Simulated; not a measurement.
Species: Fl. Configuration: [Rn] 5f14 6d10 7s2 7p2 (a chosen configuration; the ground configuration is not known). All-electron calculation, Dirac Kohn-Sham, LDA (Slater exchange, Perdew-Wang correlation), spin-unpolarised, spherical densities, point nucleus; open shells fill j = l - 1/2 first. Program: a radial shooting solver on a logarithmic mesh with Libxc functionals.

Normalised radial functions P(r) = r R(r) (large component), r in bohr:

r,5f5/2,6p3/2,6d5/2
0.001648,0.0000,0.0083,0.0001
0.002306,0.0000,0.0147,0.0002
0.003201,0.0000,0.0254,0.0004
0.004444,0.0001,0.0428,0.0011
0.006219,0.0002,0.0707,0.0027
0.008633,0.0005,0.1104,0.0063
0.01198,0.0015,0.1616,0.0143
0.01677,0.0047,0.2155,0.0315
0.02328,0.0134,0.2418,0.0636
0.03232,0.0365,0.1959,0.1164
0.04522,0.0947,0.0330,0.1858
0.06277,0.2158,-0.2010,0.2319
0.08714,0.4247,-0.3234,0.1826
0.1219,0.6853,-0.1001,-0.0224
0.1693,0.7932,0.3334,-0.2662
0.235,0.4733,0.3686,-0.2597
0.3288,-0.3490,-0.2627,0.1327
0.4565,-1.1561,-0.6175,0.4539
0.6337,-1.3524,0.0582,0.1821
0.8867,-0.9231,0.9713,-0.4947
1.231,-0.4002,1.0471,-0.8861
1.709,-0.1074,0.5551,-0.7871
2.391,-0.0157,0.1554,-0.4564
3.319,-0.0012,0.0230,-0.1885
4.608,0.0000,0.0015,-0.0528
6.448,0.0000,0.0000,-0.0085
8.951,0.0000,0.0000,-0.0007
12.43,0.0000,0.0000,0.0000

5f5/2: eigenvalue -98.183 eV, 1 radial node at r = 0.290 bohr, <r> = 0.667 bohr, 90 % of the charge inside 1.00 bohr. 6p3/2: eigenvalue -64.360 eV, 4 radial nodes at r = 0.0475, 0.132, 0.292, 0.622 bohr, <r> = 1.17 bohr, 90 % of the charge inside 1.66 bohr. 6d5/2: eigenvalue -12.865 eV, 3 radial nodes at r = 0.119, 0.299, 0.697 bohr, <r> = 1.62 bohr, 90 % of the charge inside 2.44 bohr.

Timing: the calculation behind this needed 0.25 s on one thread of Intel Xeon Platinum 8488C. The host was shared, so the time is rough.
